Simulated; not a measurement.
All-electron atom: Po XXIX in [Kr] 4d10 4f10. Calculated with a radial shooting solver on a logarithmic mesh with Libxc functionals: Dirac Kohn-Sham, PBE, spin-unpolarised, spherical densities, point nucleus; open shells are shared between the two j in proportion to 2j + 1.

Radial electron density D(r) = 4 pi r^2 rho(r):

| r (bohr) | D(r) (e/bohr) |
|---|---|
| 0.001308 | 20.96 |
| 0.00169 | 29.44 |
| 0.0022 | 40.98 |
| 0.002842 | 55.08 |
| 0.003701 | 72.32 |
| 0.004819 | 90.96 |
| 0.006225 | 107.9 |
| 0.008106 | 120.5 |
| 0.01047 | 124.6 |
| 0.01363 | 119.9 |
| 0.01761 | 111.9 |
| 0.02293 | 111.0 |
| 0.02986 | 126.1 |
| 0.03858 | 149.0 |
| 0.05023 | 158.0 |
| 0.06489 | 141.6 |
| 0.08449 | 125.8 |
| 0.1091 | 138.7 |
| 0.1421 | 147.3 |
| 0.1851 | 111.4 |
| 0.239 | 81.79 |
| 0.3113 | 91.50 |
| 0.4021 | 83.21 |
| 0.5236 | 40.79 |
| 0.6763 | 10.33 |
| 0.8806 | 1.139 |
| 1.147 | 0.04785 |
| 1.481 | 0.0006802 |

D(r) has 4 maxima, at r = 0.0103, 0.0479, 0.133, 0.340 bohr, and minima at 0.0207, 0.0852, 0.247 bohr, inside which lie 2.05, 11.01, 30.24 electrons.

Cost: the run behind this took 0.2 s of wall time on one thread (processor not recorded).
